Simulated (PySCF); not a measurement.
Compound: cis-Ru(CN)2(CO)4, C₆N₂O₄Ru (singlet state).
Bonds: Ru1–C2, Ru1–C4, Ru1–C6, Ru1–C8, Ru1–C10, Ru1–C12, C2–N3, C4–O5, C6–N7, C8–O9, C10–O11, C12–O13.

Level of theory: PBE0-D3(BJ)/def2-SVP geometry optimisation, gas phase, def2 core potentials past Kr (PySCF 2.14.0).

Task: How far are the bound atoms from Ru1?

Result: 6 atoms: C10 1.961 Å, C4 1.961 Å, C8 1.961 Å, C12 1.962 Å, C2 2.041 Å, C6 2.041 Å. The nearest atom not counted as bound is O11, at 3.09 Å (others tie with it).

Task: List the angles at Ru1.

Result: 
```csv
angle,degrees,distance of the outer atoms (Å)
C2–Ru1–C4,176.2,4.00
C6–Ru1–C8,176.2,4.00
C10–Ru1–C12,166.8,3.90
C4–Ru1–C8,96.3,2.92
C4–Ru1–C12,94.5,2.88
C8–Ru1–C10,94.4,2.88
C8–Ru1–C12,94.4,2.88
C4–Ru1–C10,94.3,2.88
C2–Ru1–C6,88.6,2.85
C4–Ru1–C6,87.6,2.77
C2–Ru1–C8,87.5,2.77
C2–Ru1–C10,85.4,2.71
C6–Ru1–C10,85.3,2.71
C2–Ru1–C12,85.2,2.71
C6–Ru1–C12,85.2,2.71
```

Task: What is the shape at Ru1?

Result: Distorted octahedral: the three widest angles are 176.2°, 176.2° and 166.8°, the others run from 85.2° to 96.3°. The Ru–C distances aren't all alike: 1.961 to 2.041 Å.

Task: What are the other bond lengths?

Result: C2–N3, C6–N7 1.161 Å; C4–O5, C8–O9 1.132 Å; C10–O11, C12–O13 1.128 Å.

Task: Give some angles away from the centre.

Result: Ru1–C2–N3 177.9°, Ru1–C4–O5 178.5°, Ru1–C8–O9 178.5°, Ru1–C10–O11 176.4°.

Task: What are the rotational constants (commonest isotopes, rigid rotor)?

Result: A = 660.9, B = 639.0, C = 626.6 MHz: an asymmetric top.

Point group: C2v (tolerance 0.08 Å). Charge 0, singlet. Whether it is a minimum is left open (no frequencies).

Timing: the PBE0-D3(BJ)/def2-SVP geometry optimisation behind this (13 atoms in its input) took 4.4 min of wall time on one thread of Arm Neoverse V2, with a peak memory of 0.95 GiB. The host was shared, so the time is rough.
